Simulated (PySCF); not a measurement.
# NMR parameters of Ag(PMe2H)H

Ag(PMe2H)H, C2H8AgP, point group Cs.

Cartesian coordinates in Å; atom numbers follow the order of the lines, from 1:
```xyz
12

Ag   -0.7770    0.1579   -2.4681
P    -0.5124    0.1065   -0.0630
C     0.0460   -1.4860    0.6537
C     0.6496    1.3399    0.6372
H    -1.6713    0.3586    0.7188
H    -0.6835   -2.2694    0.4037
H     0.1634   -1.4298    1.7456
H     1.0079   -1.7613    0.1973
H     1.6385    1.1941    0.1789
H     0.3027    2.3502    0.3774
H     0.7376    1.2530    1.7299
H    -0.9014    0.1863   -4.1113
```

GIAO calculations in PySCF 2.14.0 with density-fitted response routines on the PBE0-D3(BJ)/def2-SVP structure: isolated species, scalar relativity only through the core potential, equivalent atoms averaged; basis pcSseg-1 (def2-TZVP on Ag).

(1) Give the isotropic shieldings (ppm) with KT2, PBE0.

(2) And the chemical shifts, against references computed in the same way?

(3) Which part of the shielding of P2 depends on the functional?

## Answers

(1) 
| atoms | environment | KT2 | PBE0 |
| --- | --- | --- | --- |
| P2 | phosphorus bonded to 2 C, Ag, H | 433.8 | 422.5 |
| C3/C4 | carbon bonded to P, 3 H | 174.6 | 176.4 |
| H5 | hydrogen on a phosphorus bonded to 2 C, Ag | 27.18 | 27.34 |
| H12 | hydrogen on an Ag bonded to P | 28.04 | 28.21 |
| H6/H7/H8/H9/H10/H11 | hydrogen on a carbon bonded to P | 29.91 | 30.00 |
| HOMO–LUMO gap (eV) | – | 3.77 | 5.48 |

(2) 
```json
{"atoms": "P2", "nucleus, reference": "31P, H3PO4", "KT2": "-108.4", "PBE0": "-112.3"}
{"atoms": "C3/C4", "nucleus, reference": "13C, TMS", "KT2": "8.6", "PBE0": "8.0"}
{"atoms": "H5", "nucleus, reference": "1H, TMS", "KT2": "4.00", "PBE0": "3.93"}
{"atoms": "H12", "nucleus, reference": "1H, TMS", "KT2": "3.14", "PBE0": "3.06"}
{"atoms": "H6/H7/H8/H9/H10/H11", "nucleus, reference": "1H, TMS", "KT2": "1.27", "PBE0": "1.27"}
```

(3) Diamagnetic: KT2 970, PBE0 967 ppm; paramagnetic: KT2 -536, PBE0 -545 ppm.

Ag is described by an effective core potential, so it has no shielding of its own here; spin–orbit effects on the atoms bonded to it, which can be large, are absent, and the values of these neighbours are rough. Experimental scales use liquid or dissolved standards, which lie at an offset from isolated H3PO4.

Wall-clock times with 12 atoms in the input: PBE0/pcSseg-1 Ag:def2-TZVP NMR shielding, 15 s; KT2/pcSseg-1 Ag:def2-TZVP NMR shielding, 22 s. They ran on one thread (processor not recorded). The times give a sense of scale, and aren't a controlled comparison.
